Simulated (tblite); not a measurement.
Compound: C7H8F (doublet state).
Atom-mapped SMILES: `[F:1][C:2]1[CH:3]=[CH:4][CH:5]=[CH:6][CH2:7][CH2:8]1` (hydrogens: H9 on C3; H10 on C4; H11 on C5; H12 on C6; H13, H14 on C7; H15, H16 on C8)

Cartesian coordinates in Å at the GFN2-xTB level; atoms count from 1:
```xyz
16
C7H8F angstrom
F     -0.7463    2.6697    0.7977
C     -0.2721    1.4847    0.3327
C      1.0611    1.2617    0.4397
C      1.7593    0.1260    0.0083
C      1.2405   -1.0978   -0.4503
C     -0.0334   -1.5602   -0.3763
C     -1.1894   -0.8444    0.2361
C     -1.3170    0.6070   -0.2529
H      1.6476    2.0694    0.8583
H      2.8373    0.2055    0.0279
H      1.9752   -1.7732   -0.8725
H     -0.2365   -2.5491   -0.7624
H     -1.0841   -0.8400    1.3264
H     -2.1104   -1.3787   -0.0033
H     -1.2452    0.6203   -1.3454
H     -2.2942    1.0082    0.0245
```

Calculated harmonic vibrations of the isolated species, GFN2-xTB (tblite), most abundant isotopes, no scaling. The method is semi-empirical: single wavenumbers can be off by several per cent or more. One conformer, not necessarily the lowest. Open shells enter through the occupations alone, without spin polarisation, and single modes of such species can be off by tens of per cent.

Harmonic wavenumbers (cm⁻¹): 86.7, 180.5, 257.1, 326.4, 334.3, 405.7, 444.9, 509.1, 588.1, 682.5, 741.8, 784.3, 846.3, 882.0, 891.8, 910.7, 955.8, 986.9, 1024.2, 1096.6, 1119.6, 1162.1, 1217.5, 1233.7, 1271.4, 1302.2, 1315.2, 1355.6, 1385.6, 1417.9, 1450.0, 1463.9, 1526.9, 1597.5, 2925.7, 2938.1, 2982.0, 2989.8, 3042.5, 3064.5, 3070.4, 3078.3.

A = 3522, B = 1854, C = 1274 MHz; mass 111.061 u (most abundant isotopes); point group C1, symmetry number 1; spin multiplicity 2.

Problem. What is the zero-point energy?

Solution. Half the sum of the wavenumbers: 27923 cm⁻¹ = 79.84 kcal/mol.

Problem. Give the ideal-gas entropy at 298.15 K and 1 bar in the rigid-rotor, harmonic-oscillator model (classical rotation).

Solution. Translation 40.06, rotation 28.05, vibration 15.25, spin (R ln 2) 1.38: S = 84.7 cal/(mol K).

Problem. And Cp and H(298.15 K) − H(0)?

Solution. Cp = 29.67 cal/(mol K), of which vibrations give 21.72 (their classical limit is 42 R = 83.5); H(298.15 K) − H(0) = 5.12 kcal/mol without the zero-point energy, 2.75 from vibrations.

Problem. Which modes carry the vibrational entropy at 298.15 K?

Solution. 86.7 cm⁻¹: 3.73; 180.5 cm⁻¹: 2.32; 257.1 cm⁻¹: 1.68; 326.4 cm⁻¹: 1.28; 334.3 cm⁻¹: 1.24; 405.7 cm⁻¹: 0.94 cal/(mol K); the other 36 give 4.05 together.

Problem. What must be added to the electronic energy to get the Gibbs energy at 298.15 K and 1 bar?

Solution. ZPE + [H(298.15 K) − H(0)] − T·S = 79.84 + 5.12 − 25.26 = 59.70 kcal/mol.

Hindered rotation and anharmonicity are outside this model. Other conformers, if any are populated, would add a mixing term that is left out. The structure is chiral; the term R ln 2 for an equal mix with its mirror image is left out.

Cost: the GFN2-xTB harmonic vibrations run behind this (16 atoms in its input) took 0.48 s of wall time on one thread of Arm Neoverse V1. The host was shared, so the time is rough.
